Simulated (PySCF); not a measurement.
**Two-dimensional NMR puzzle**

Compound of formula C$_{6}$H$_{4}$ClN$_{3}$. Correlations simulated from computed shifts and the bond graph:

HSQC (one-bond C–H):
```csv
δH,δC
8.40,125.0
7.80,132.2
7.71,129.1
```

COSY cross peaks (H two or three bonds apart, from the bond graph; peaks can be absent where the dihedral angle is near 90°):
```csv
δH,δH
8.40,7.71
7.80,7.71
```

HMBC (two and three bonds, from the bond graph):
```csv
δH,δC
8.40,"150.5, 139.0, 132.2, 129.1"
7.80,"139.0, 129.1, 125.9, 125.0"
7.71,"150.5, 132.2, 125.9, 125.0"
```

Carbons without hydrogens: δ 150.5, 139.0, 125.9.

[PySCF 2.14: geometry: GFN2-xTB; PBE0/pcSseg-1 with gauge-including orbitals; relativity neglected; one computed conformer; no solvent model]

References, each an isolated molecule treated in the same way: TMS for ¹H (σref 31.72), ¹³C (σref 186.93).

Exchangeable hydrogens are left out of these lists.

**Question.** Which molecule is this?

**Answer.** SMILES Clc1cccc2nn[nH]c12.

Mapped SMILES: `[Cl:1][c:2]1[cH:3][cH:4][cH:5][c:6]2[n:7][n:8][nH:9][c:10]12`. Each H is labelled by its parent atom.

1. δC 150.5 is C6, a ring-fusion aromatic carbon.
2. δC 139.0 is C10, a ring-fusion aromatic carbon.
3. δC 132.2 is C3, an aromatic CH (δH 7.80).
4. δC 129.1 is C4, an aromatic CH (δH 7.71).
5. δC 125.9 is C2, an aromatic carbon bearing chlorine.
6. δC 125.0 is C5, an aromatic CH (δH 8.40).
7. HMBC from δH 8.40 reaches the proton-free carbons C6, C10.
8. HMBC from δH 7.80 reaches the proton-free carbons C10, C2.
9. HMBC from δH 7.71 reaches the proton-free carbons C6, C2.
10. COSY links 8.40–7.71, 7.80–7.71.

The data come from this structure; uniqueness wasn't tested.

The OH or NH signal is concentration- and solvent-dependent in practice; the value given is the gas-phase one. Carbons that carry Cl, above all several Cl atoms, come out too deshielded, partly because spin–orbit coupling is missing. Shifts are as computed. Against solution values, carbons near 30 ppm lie about +3 ppm off and those near 130 ppm about +5 ppm; carbons on Cl a further +6 ppm. Of 1211 compounds with measured shifts, 218 miss one by over three times the rms of a fit or turn the order of signals round; such compounds aren't used in these exercises.

Run time: the PBE0/pcSseg-1 NMR shielding run behind this (14 atoms in its input) took 25 s of wall time on one thread of Arm Neoverse V2, with a peak memory of 0.85 GiB. The host was shared, so the time is rough.
